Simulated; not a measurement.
Values are calculated unless marked as measured or tabulated.
Kinetic energies: the exact non-interacting value of the Kohn-Sham orbitals and orbital-free approximations, in hartree. Species: Rb+ [Kr]; Bi21+ [Kr] 4d10 4f14 5s2; Og [Rn] 5f14 6d10 7s2 7p6; Ga2+ [Ar] 3d10 4s1. Level of theory: non-relativistic Kohn-Sham, PBE, spin-polarised, spherical densities, point nucleus (a radial shooting solver on a logarithmic mesh with Libxc functionals). Every spin shell is full or empty, so the densities are truly spherical. Functionals are evaluated on that one density, not self-consistently.

[
 {"functional": "exact", "Rb+": "2937.97", "Bi21+": "19929.3", "Og": "46322.7", "Ga2+": "1922.35"},
 {"functional": "Thomas-Fermi", "Rb+": "2767.2", "Bi21+": "19010", "Og": "44434", "Ga2+": "1802.0"},
 {"functional": "von Weizsacker", "Rb+": "1349.4", "Bi21+": "7048.3", "Og": "14386", "Ga2+": "938.79"},
 {"functional": "TF + vW", "Rb+": "4116.6", "Bi21+": "26058", "Og": "58819", "Ga2+": "2740.8"},
 {"functional": "TF + vW/9", "Rb+": "2917.2", "Bi21+": "19793", "Og": "46032", "Ga2+": "1906.3"},
 {"functional": "TF + vW/5", "Rb+": "3037.1", "Bi21+": "20419", "Og": "47311", "Ga2+": "1989.7"},
 {"functional": "LC94", "Rb+": "2939.5", "Bi21+": "19932", "Og": "46336", "Ga2+": "1920.9"},
 {"functional": "APBEK", "Rb+": "2941.7", "Bi21+": "19937", "Og": "46340", "Ga2+": "1922.6"},
 {"functional": "revAPBEK", "Rb+": "2947.9", "Bi21+": "19964", "Og": "46392", "Ga2+": "1927.1"},
 {"functional": "Perdew 92", "Rb+": "2917.5", "Bi21+": "19794", "Og": "46035", "Ga2+": "1906.5"},
 {"functional": "Thakkar", "Rb+": "2923.9", "Bi21+": "19772", "Og": "45910", "Ga2+": "1912.1"},
 {"functional": "Pearson", "Rb+": "2907.5", "Bi21+": "19759", "Og": "45979", "Ga2+": "1898.3"},
 {"functional": "LKT", "Rb+": "3571.4", "Bi21+": "23104", "Og": "52693", "Ga2+": "2366.3"},
 {"functional": "DePristo-Kress", "Rb+": "2936.1", "Bi21+": "19888", "Og": "46223", "Ga2+": "1919.2"},
 {"functional": "Ernzerhof", "Rb+": "2927.0", "Bi21+": "19836", "Og": "46111", "Ga2+": "1913.6"}
]

Time and hardware: 4 timed runs behind this needed 0.16 to 0.35 s of wall time each, on one thread (processor not recorded).
